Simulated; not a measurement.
A set of 12 reactions (isomerisation), with CCSD(T)/CBS values in kJ/mol:

```tsv
reaction	ΔE
`CO[SiH2][O][GeH3]` → `[CH3][Ge]([OH])([OH])[SiH3]`	52.4
`C[O][InH]`• → `[CH3][In][OH]`•	-104.2
`BO[SiH](C)F` → `CB(F)[SiH2]O`	181.4
`[CH2]1[AlH][O][SiH2][SiH2]1` → `O=C[SiH2][SiH2][AlH2]`	421.8
`O[SiH](F)C[SiH3]` → `FC[SiH2]O[SiH3]`	178.4
`O=[CH][Al]1[NH][CH]1[SiH3]` → `OC1=NC[SiH]1[AlH2]`	-40.6
`[GeH3][SiH2][SiH2][SiH2][GeH3]` → `[SiH3][SiH2][GeH2][SiH2][GeH3]`	-14.5
`OC#CCO` → `OC1=CCO1`	-63.5
`OC#CCO` → `C=CC(=O)O`	-237.4
`NC([SiH3])N[SiH3]` → `CN[SiH2][SiH2]N`	-117.3
`O[SiH](F)C[SiH3]` → `O[SiH2][SiH2]CF`	298.8
`CN(C=N)C=O` → `C=NC(=N)OC`	86.6
```

Gas-phase electronic energies from the program, PBE0-D4/def2-TZVP geometries. CCSD(T)/CBS adds triple-zeta CCSD(T) − MP2 to the extrapolated MP2 energy (def2 sets, frozen cores). Functionals use def2-TZVPP. B3LYP here is the variant with VWN-RPA as its local correlation; programs differ in this. No spin–orbit coupling; open shells (•) take unrestricted orbitals. def2 core potentials past Kr. For Ge, In outer-core shells are correlated without core-valence functions, which leaves a few kJ/mol of doubt a bond. Scalar relativity is left out up to krypton. Each species was taken in one conformer, which may not be the lowest.

(1) Give the mean, mean absolute and largest difference (level minus CCSD(T)/CBS, kJ/mol) for: PBE-D4, r2SCAN-D4, ωB97X-V, ωB97M-V, B2PLYP, r2SCAN, PBE0, B3LYP, HF/def2-TZVPP, SCS-MP2/def2-TZVPP, CCSD/def2-TZVPP, MP2/def2-QZVPP, SCS-MP2/def2-QZVPP, HF/CBS(def2). (Estimate.)

The largest T1 diagnostic in the set is 0.020, for `C[O][InH]`• (customary mark 0.045).

CCSD(T)/CBS is a level of theory with its own doubt, and the functionals carry their triple-zeta basis error, so these figures describe this set and don't rank the functionals.

## Answers

(1) The calculation gave: 
```
             level   mean  mean absolute  largest
            PBE-D4  -11.5           16.2    -43.3
         r2SCAN-D4   -3.4            7.1    -15.5
           ωB97X-V   -4.0            8.9    -16.4
           ωB97M-V    0.6            3.9      8.1
            B2PLYP    0.1            5.4    -11.3
            r2SCAN   -3.4            7.1    -15.2
              PBE0   -7.9           11.7    -23.2
             B3LYP   -3.8            9.9    -31.1
     HF/def2-TZVPP    1.8           16.0     49.0
SCS-MP2/def2-TZVPP    3.7            5.1     10.4
   CCSD/def2-TZVPP   -0.1            2.8      7.6
    MP2/def2-QZVPP    6.4            8.1     26.1
SCS-MP2/def2-QZVPP    4.9            5.9     11.5
      HF/CBS(def2)    3.2           16.5     54.3
```

Wall-clock times of runs on species here (7 to 17 atoms): PBE-D4/def2-TZVPP single point (22 runs), 0.65 to 14 s each on 2 to 4 threads, plus one NVIDIA H100 GPU for 6 of the runs; wB97X-V/def2-TZVPP single point (22 runs), 1.6 to 21 s each on 2 to 4 threads, plus one NVIDIA H100 GPU for 6 of the runs; MP2/def2-QZVPP single point (22 runs), 5.5 to 50 s each on 2 to 4 threads, plus one NVIDIA H100 GPU for 6 of the runs; CCSD(T)/def2-TZVPP single point (22 runs), 5.5 s to 5.1 min each on 2 to 4 threads, plus one NVIDIA H100 GPU for 6 of the runs. They ran on various AMD EPYC, Arm Neoverse and Intel Xeon processors (where recorded). Some hosts and some GPUs were shared with other jobs. The program was a development build.
